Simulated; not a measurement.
Trial structure: F2H4OSi2 (intended: SMILES O[Si@@H](F)[SiH2]F), torsions set: F3-Si2-Si4-F5 = 60 deg, H6-O1-Si2-Si4 = -120 deg.

```xyz
9

O     -1.2505     1.3946    -0.7219
Si    -0.5284     0.4736     0.5333
F     -1.7300    -0.3237     1.4071
Si     0.8665    -1.0301    -0.3512
F      0.0075    -2.0547    -1.3786
H     -0.9810     2.3287    -0.5335
H      0.2196     1.3661     1.4315
H      1.9149    -0.3358    -1.1134
H      1.4814    -1.8187     0.7267
```
Charge 0, spin multiplicity 1.

Question: Does this structure survive relaxation with PBE0/def2-TZVP, restricted, and what comes out?

Answer: After 11 energy evaluations the energy has fallen by 11.8 kcal/mol and the intended bonds are there. The end point (C1): minimum. The set torsions now read 62, -172°.

Final geometry:
```xyz
9

O     -1.0443     1.4597    -0.6985
Si    -0.4657     0.5664     0.5405
F     -1.6691    -0.1009     1.3599
Si     0.9037    -1.1077    -0.3814
F      0.0784    -2.0035    -1.4243
H     -1.5284     2.2659    -0.5112
H      0.2531     1.4194     1.5258
H      2.0530    -0.4979    -1.0989
H      1.4192    -2.0015     0.6880
```

Another start of this set ends 0.51 kcal/mol lower at this level (same bonds; that end against this one: another conformation, F–Si–Si–F torsions 86° against 62°; C1). Bonds are judged by distance (1.2 times the sum of covalent radii, 1.32 for bridging hydrogen, 1.5 where pieces are held stiffly; atoms across a flat four-ring of two O, N, S or halogen bridges, and doubly bridged s-block atoms, are not joined).
